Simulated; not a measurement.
Reactions of C₂H₈BNO₂, SMILES `COB(N)OC`.

Program: an electronic-structure code. Geometries: PBE0-D4/def2-TZVP. ΔE: electronic, gas phase. CBS: MP2 limit from def2 TZ/QZ plus the TZ coupled-cluster correction, frozen cores. This one scheme is used for every species. Double bonds are as drawn, so ΔE can hold a change between cis and trans. Functionals use def2-TZVPP. Elements past krypton have def2 core potentials. For Br, Cd, Ge, I, Te, Zr outer-core shells are correlated without core-valence functions, which leaves a few kJ/mol of doubt a bond. Scalar relativity is left out up to krypton. One conformer a species, not always the lowest.

```json
{"reaction": "`COB(N)OC` + `C[Si](O)(F)F` → `COB(N)F` + `CO[Si](C)(O)F`", "CCSD(T)/CBS(def2) (kcal/mol)": "5.1"}
{"reaction": "`COB(N)OC` + `CB[TeH]` → `CB[Te]C` + `COB(N)O`", "CCSD(T)/CBS(def2) (kcal/mol)": "-16.3"}
{"reaction": "`COB(N)OC` + `[CH3][Zr]([OH])([I])[I]` → `C[O][Zr]([CH3])([I])[I]` + `COB(N)O`", "CCSD(T)/CBS(def2) (kcal/mol)": "?"}
{"reaction": "`COB(N)OC` + `CCC(=O)S` → `COB(N)S` + `CCC(=O)OC`", "CCSD(T)/CBS(def2) (kcal/mol)": "3.9"}
{"reaction": "`COB(N)OC` + `O[SiH2][AlH2]` → `COB(O)OC` + `N[SiH2][AlH2]`", "CCSD(T)/CBS(def2) (kcal/mol)": "1.5"}
{"reaction": "`COB(N)OC` + `OC(O)Br` → `COB(Br)OC` + `NC(O)O`", "CCSD(T)/CBS(def2) (kcal/mol)": "-2.5"}
{"reaction": "`COB(N)OC` + `F/C=C(\\F)Br` → `COB(N)Br` + `CO/C(F)=C/F`", "CCSD(T)/CBS(def2) (kcal/mol)": "1.7"}
{"reaction": "`COB(N)OC` + `[OH][Ge]([OH])([Cl])[Cl]` → `C[O][Ge]([OH])([Cl])[Cl]` + `COB(N)O`", "CCSD(T)/CBS(def2) (kcal/mol)": "?"}
{"reaction": "`COB(N)OC` + `[OH][Cd][Cl]` → `C[O][Cd][Cl]` + `COB(N)O`", "CCSD(T)/CBS(def2) (kcal/mol)": "?"}
```

Q: Fill in the missing values. (An estimate is asked.)

A: The calculation gave: `COB(N)OC` + `[CH3][Zr]([OH])([I])[I]` → `C[O][Zr]([CH3])([I])[I]` + `COB(N)O`: -4.3 kcal/mol; `COB(N)OC` + `[OH][Ge]([OH])([Cl])[Cl]` → `C[O][Ge]([OH])([Cl])[Cl]` + `COB(N)O`: -1.0 kcal/mol; `COB(N)OC` + `[OH][Cd][Cl]` → `C[O][Cd][Cl]` + `COB(N)O`: +2.6 kcal/mol.

Largest T1 diagnostic: 0.016, for `C[O][Cd][Cl]`.

Wall times of runs on species here (4 to 14 atoms): PBE0-D4/def2-TZVPP single point (25 runs), 1.7 to 13 s each on 2 to 8 threads, plus one NVIDIA H100 GPU for 5 of the runs; PBE0-D4/def2-TZVP vibrational analysis (16 runs), 23 s to 2.3 min each on 2 to 8 threads, plus one NVIDIA H100 GPU for 3 of the runs. They ran on various AMD EPYC, Arm Neoverse and Intel Xeon processors (where recorded). Some hosts and some GPUs were shared with other jobs. The program was a development build.
